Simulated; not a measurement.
Reactions of `[SiH3]C#C[O][GeH3]`.

Program: an electronic-structure code. Geometries: PBE0-D4/def2-TZVP. ΔE: electronic, gas phase. CCSD(T)/CBS is the MP2 limit (def2-TZVPP, def2-QZVPP) plus CCSD(T) − MP2 in def2-TZVPP, frozen cores. This one scheme is used for every species. Functionals use def2-TZVPP. Elements past krypton have def2 core potentials. For Ge, In outer-core shells are correlated without core-valence functions, which leaves a few kJ/mol of doubt a bond. Scalar relativity is left out up to krypton. One conformer a species, not always the lowest.

```
                                                                  reaction  CCSD(T)/CBS(def2) (eV)
 `[SiH3]C#C[O][GeH3]` + `O[SiH](F)F` → `F[SiH](F)[O][GeH3]` + `OC#C[SiH3]`                       ?
            `[SiH3]C#C[O][GeH3]` + `NC=O` → `O=C[NH][GeH3]` + `OC#C[SiH3]`                       ?
`[SiH3]C#C[O][GeH3]` + `C[NH][InH2]` → `C[N]([GeH3])[InH2]` + `OC#C[SiH3]`                    0.29
       `[SiH3]C#C[O][GeH3]` + `NC[SiH3]` → `NC[SiH2][GeH3]` + `OC#C[SiH3]`                    0.24
 `[SiH3]C#C[O][GeH3]` + `F[SiH](F)S` → `F[SiH](F)[S][GeH3]` + `OC#C[SiH3]`                   -0.13
                   `[SiH3]C#C[O][GeH3]` + H–F → `[F][GeH3]` + `OC#C[SiH3]`                   -0.06
                  `[SiH3]C#C[O][GeH3]` + NH₃ → `NC#C[SiH3]` + `[OH][GeH3]`                   -0.15
```

Fill in the missing values. (Estimate.)

The program gave: `[SiH3]C#C[O][GeH3]` + `O[SiH](F)F` → `F[SiH](F)[O][GeH3]` + `OC#C[SiH3]`: +0.02 eV; `[SiH3]C#C[O][GeH3]` + `NC=O` → `O=C[NH][GeH3]` + `OC#C[SiH3]`: +0.25 eV.

Largest T1 diagnostic: 0.016, for `C[NH][InH2]`.

Wall-clock times of runs on species here (2 to 13 atoms): PBE0-D4/def2-TZVPP single point (17 runs), 0.15 to 5.5 s each on 2 to 4 threads, plus one NVIDIA H100 GPU for one of the runs; PBE0-D4/def2-TZVP vibrational analysis (14 runs), 1.2 s to 3.6 min each on 2 to 4 threads, plus one NVIDIA H100 GPU for one of the runs. They ran on various AMD EPYC, Arm Neoverse and Intel Xeon processors (where recorded). Some hosts and some GPUs were shared, and the program was a development build.
